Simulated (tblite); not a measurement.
Parent: `[O:1]=[C:2]([CH2:3][SiH3:4])[CH2:5][CH2:6][SiH3:7]` with O1–C2–C3–Si4 87°, O1–C2–C5–C6 -29°, C2–C5–C6–Si7 45°, C4H12OSi2.

Computed geometry: GFN2-xTB, gas phase. One conformer each, not checked by frequencies here.

```json
{"coordinate of the parent": "O1=C2", "value": "1.214 Å"}
{"coordinate of the parent": "C2–C3", "value": "1.480 Å"}
{"coordinate of the parent": "C3–Si4", "value": "1.922 Å"}
{"coordinate of the parent": "C2–C5", "value": "1.504 Å"}
{"coordinate of the parent": "C5–C6", "value": "1.521 Å"}
{"coordinate of the parent": "C6–Si7", "value": "1.914 Å"}
{"coordinate of the parent": "O1–C2–C3", "value": "122.3°"}
{"coordinate of the parent": "O1–C2–C5", "value": "120.6°"}
{"coordinate of the parent": "C3–C2–C5", "value": "117.1°"}
{"coordinate of the parent": "C2–C3–Si4", "value": "107.3°"}
{"coordinate of the parent": "C2–C5–C6", "value": "110.3°"}
{"coordinate of the parent": "C5–C6–Si7", "value": "112.8°"}
```

Question: How does the shared frame change in `[O:1]=[C:2]([CH2:3][CH2:4][SiH3:5])[CH2:6][SiH2:7][SH:8]` with O1–C2–C3–C4 21°, C2–C3–C4–Si5 -46°, O1–C2–C6–Si7 23°, C2–C6–Si7–S8 55°, C6–Si7–S8–H -64°, C4H12OSSi2? Atoms pair as O1 = O1, C2 = C2, C3 = C6, Si4 = Si7, C5 = C3, C6 = C4, Si7 = Si5 (parent first).

Answer: 
```tsv
parent	relative	value in the relative	change
O1=C2	O1=C2	1.215 Å	+0.001
C2–C3	C2–C6	1.491 Å	+0.011
C3–Si4	C6–Si7	1.916 Å	-0.006
C2–C5	C2–C3	1.497 Å	-0.007
C5–C6	C3–C4	1.522 Å	+0.001
C6–Si7	C4–Si5	1.915 Å	+0.001
O1–C2–C3	O1–C2–C6	119.5°	-2.8
O1–C2–C5	O1–C2–C3	121.4°	+0.8
C3–C2–C5	C6–C2–C3	119.1°	+2.0
C2–C3–Si4	C2–C6–Si7	107.2°	-0.1
C2–C5–C6	C2–C3–C4	111.1°	+0.8
C5–C6–Si7	C3–C4–Si5	113.0°	+0.2
```

Of the parent's bonds, C2–C3 changes most (+0.011 Å). Bonds of the relative outside the shared frame: Si7–S8 2.143 Å. Point group C1 → C1.

Question: How does the shared frame change in `[N:1]#[C:2][SiH2:3][CH2:4][C:5](=[O:6])[CH2:7][CH2:8][SiH3:9]` with C2–Si3–C4–C5 -178°, Si3–C4–C5–O6 -3°, C4–C5–C7–C8 -158°, C5–C7–C8–Si9 -46°, C5H11NOSi2? Atoms pair as O1 = O6, C2 = C5, C3 = C4, Si4 = Si3, C5 = C7, C6 = C8, Si7 = Si9 (parent first).

Answer: 
| parent | relative | value in the relative | change |
| --- | --- | --- | --- |
| O1=C2 | O6=C5 | 1.216 Å | +0.002 |
| C2–C3 | C5–C4 | 1.489 Å | +0.009 |
| C3–Si4 | C4–Si3 | 1.915 Å | -0.007 |
| C2–C5 | C5–C7 | 1.495 Å | -0.009 |
| C5–C6 | C7–C8 | 1.523 Å | +0.002 |
| C6–Si7 | C8–Si9 | 1.915 Å | +0.001 |
| O1–C2–C3 | O6–C5–C4 | 117.8° | -4.5 |
| O1–C2–C5 | O6–C5–C7 | 121.5° | +0.9 |
| C3–C2–C5 | C4–C5–C7 | 120.7° | +3.6 |
| C2–C3–Si4 | C5–C4–Si3 | 102.5° | -4.8 |
| C2–C5–C6 | C5–C7–C8 | 110.9° | +0.6 |
| C5–C6–Si7 | C7–C8–Si9 | 112.8° | 0.0 |

Of the parent's bonds, C2–C3 and C2–C5 change most and about equally (-0.009 to +0.009 Å). Bonds of the relative outside the shared frame: N1≡C2 1.146, C2–Si3 1.875 Å. Point group C1 → C1.

Cost: 3 timed runs behind this (GFN2-xTB geometry optimisation; inputs of 19 to 20 atoms) needed 1.4 to 2.2 s of wall time each, on one thread of various Arm Neoverse and Intel Xeon processors. The hosts were shared, so the times are rough.
